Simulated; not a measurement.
Reactions of CH7FGeSi, SMILES `C[SiH2][GeH2][F]`.

Gas-phase electronic energies from the program, PBE0-D4/def2-TZVP geometries. CCSD(T)/CBS adds triple-zeta CCSD(T) − MP2 to the extrapolated MP2 energy (def2 sets, frozen cores). This one scheme is used for every species, atoms too. DFT in def2-TZVPP. B3LYP here is the variant with VWN-RPA as its local correlation; programs differ in this. Open shells (•) are unrestricted, without spin–orbit coupling. Spin–orbit coupling would lower the free atoms: a little for C, F, Si; clearly for Ge. Elements past krypton have def2 core potentials. Bonds to Ge, I, Se are less sure, by a few kJ/mol each and by 10 to 20 or more in all where they break to atoms, as the def2 sets lack core-valence functions. Scalar relativity is left out up to krypton. One conformer a species, not always the lowest.

```
                                                                                  reaction  B3LYP-D4 (eV)  ωB97X-V (eV)  CCSD(T)/CBS(def2) (eV)
                                           `C[SiH2][GeH2][F]` → C• + F• + Ge• + 7 H• + Si•          36.92         37.27                   37.15
                              `C[SiH2][GeH2][F]` + `C[SeH]` → `C[Se][GeH2][F]` + `C[SiH3]`          -0.53         -0.52                   -0.55
                                            `C[SiH2][GeH2][F]` → `[F][GeH2]`• + `C[SiH2]`•           3.17          3.41                    3.45
`C[SiH2][GeH2][F]` + `[NH2][Al]([OH])[SiH3]` → `C[O][Al]([NH2])[SiH3]` + `[F][GeH2][SiH3]`           0.98          0.99                    1.08
                                     `C[SiH2][GeH2][F]` + PH₃ → `C[SiH2][GeH2][PH2]` + H–F           0.32          0.36                    0.19
                                     `C[SiH2][GeH2][F]` + `BO` → `BO[SiH2]C` + `[F][GeH3]`          -0.76         -0.77                   -0.78
                                      `C[SiH2][GeH2][F]` + HI → `[F][GeH2][I]` + `C[SiH3]`          -0.72         -0.72                   -0.73
                                          `C[SiH2][GeH2][F]` → `[CH3][GeH2][F]` + `[SiH2]`           2.59          2.71                    2.58
                                   `C[SiH2][GeH2][F]` + `CNN` → `CNNC` + `[F][GeH2][SiH3]`           0.68          0.67                    0.72
                                      `C[SiH2][GeH2][F]` + HCl → `[F][GeH2][SiH2]Cl` + CH₄          -0.98         -0.96                   -0.95
```

Largest T1 diagnostic: 0.014, for `[SiH2]`.

Wall times of runs on species here (2 to 13 atoms): PBE0-D4/def2-TZVPP single point (24 runs), 0.15 to 17 s each on 2 to 4 threads; B3LYP-D4/def2-TZVPP single point (24 runs), 0.25 to 25 s each on 2 to 4 threads; wB97X-V/def2-TZVPP single point (24 runs), 0.4 to 39 s each on 2 to 4 threads; PBE0-D4/def2-TZVP relaxation (24 runs), 0.65 s to 2.7 min each on 2 to 4 threads; CCSD(T)/def2-TZVPP single point (24 runs), 0.25 s to 12 min each on 2 to 4 threads, plus one NVIDIA H100 GPU for 2 of the runs; PBE0-D4/def2-TZVP vibrational analysis (22 runs), 0.9 s to 2.8 min each on 2 to 4 threads. They ran on various AMD EPYC, Arm Neoverse and Intel Xeon processors (where recorded). Some hosts and some GPUs were shared, so the times are rough. The program was a development build.
